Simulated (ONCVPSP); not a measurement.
**V (Z = 23): what ONCVPSP 4.0.1 does with a changed input**

Command:

```bash
oncvpsp.x < V.dat > V.out
```

Input:

```
# ATOM AND REFERENCE CONFIGURATION
# atsym  z   nc   nv     iexc    psfile
  V 23.00    5    2        4      upf
#
#   n    l    f
    1    0    2.00
    2    0    2.00
    2    1    6.00
    3    0    2.00
    3    1    6.00
    3    2    4.00
    4    0    1.00
#
# PSEUDOPOTENTIAL AND OPTIMIZATION
# lmax
    3
#
#   l,   rc,      ep,       ncon, nbas, qcut
    0    3.20    0.00    4   14    2.00
    1    3.35    0.43    4    8    2.50
    2    1.45    0.00    4    8   12.60
    3    2.40    0.05    4    7    4.70
#
# LOCAL POTENTIAL
# lloc, lpopt,  rc(5),   dvloc0
    4    2    1.30    2.00
#
# VANDERBILT-KLEINMAN-BYLANDER PROJECTORs
# l, nproj, debl
    0    2    3.00
    1    2    2.40
    2    1    3.20
    3    1    0.30
#
# MODEL CORE CHARGE
# icmod, fcfact, rcfact
    3    3.75    1.25
#
# LOG DERIVATIVE ANALYSIS
# epsh1, epsh2, depsh
   -2.00    5.00    0.02
#
# OUTPUT GRID
# rlmax, drl
    6.00    0.01
#
# TEST CONFIGURATIONS
# ncnf
    4
# nvcnf
#   n    l    f
    2
    3    2    3.00
    4    0    2.00
#
    2
    3    2    3.00
    4    0    1.00
#
    2
    3    2    3.00
    4    0    0.00
#
    2
    3    2    3.00
    4    0    1.50
#
```

This is an input that runs to its end, with one change: nbas of l = 0 set to 14. The unchanged file is no sound one. Note: no bound ghost flagged; GHOST(+) flagged for s at 79.0 eV, p at 92.2 eV.

Task: How does the run end?

Result: The program refuses the input: "test_data: must have ncon+3 <= nbas <= ncon+5, l= 0".

```
ONCVPSP  (Optimized Norm-Conservinng Vanderbilt PSeudopotential)
scalar-relativistic version 4.0.1

test_data: must have ncon+3 <= nbas <= ncon+5, l=   0
 for nproj=2
ERROR: test_data found   1 ERROR; stopping
```
